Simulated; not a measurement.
(1) Predict a relaxed structure of Co(NCS)2(THF)2 (C10H16CoN2O2S2), charge 0, doublet, at PBE-D4/def2-SVP.

Answers

(1) 
```xyz
33

Co    0.084   -0.264   -1.082
N    -0.553    0.588   -2.550
C    -0.937    1.411   -3.339
S    -1.488    2.521   -4.369
N     0.896   -1.672   -1.888
C     1.361   -2.749   -2.148
S     2.017   -4.187   -2.465
O     0.242   -1.188    0.671
C     1.574   -1.103    1.265
C     1.685   -2.340    2.147
C     0.883   -3.377    1.345
C    -0.285   -2.550    0.819
H     1.631   -0.136    1.802
H     2.323   -1.118    0.445
H     2.738   -2.638    2.312
H     1.219   -2.158    3.139
H     1.481   -3.773    0.497
H     0.544   -4.234    1.957
H    -0.664   -2.880   -0.165
H    -1.127   -2.488    1.542
O    -0.293    1.354    0.008
C    -1.699    1.503    0.378
C    -1.894    3.002    0.566
C    -0.951    3.583   -0.499
C     0.252    2.651   -0.411
H    -1.864    0.890    1.285
H    -2.321    1.111   -0.455
H    -2.950    3.303    0.423
H    -1.583    3.313    1.585
H    -1.407    3.523   -1.509
H    -0.676    4.638   -0.307
H     0.780    2.506   -1.372
H     0.978    2.959    0.372
```
Point group C2 (tolerance 0.1 Å). The metal has 4 neighbours: N 1.81 Å, N 1.81 Å, O 1.99 Å, O 1.99 Å. This is one stationary point.

At PBE-D4/def2-SVP a quartet of charge 0 lies 0.67 eV below the doublet, each at its own geometry.

The PBE-D4/def2-SVP relaxation behind this (33 atoms in its input) took 58 s of wall time on one NVIDIA H100 GPU, with 2 threads of AMD EPYC 7R13. The command was `dft run in.yaml --threads 2 --pin off --events-out ev --progress --plain --max-ram 32768MiB --backend cuda --devices 0, --max-vram 18GiB`. The host and GPU were shared, so the time is rough. The program was a development build.
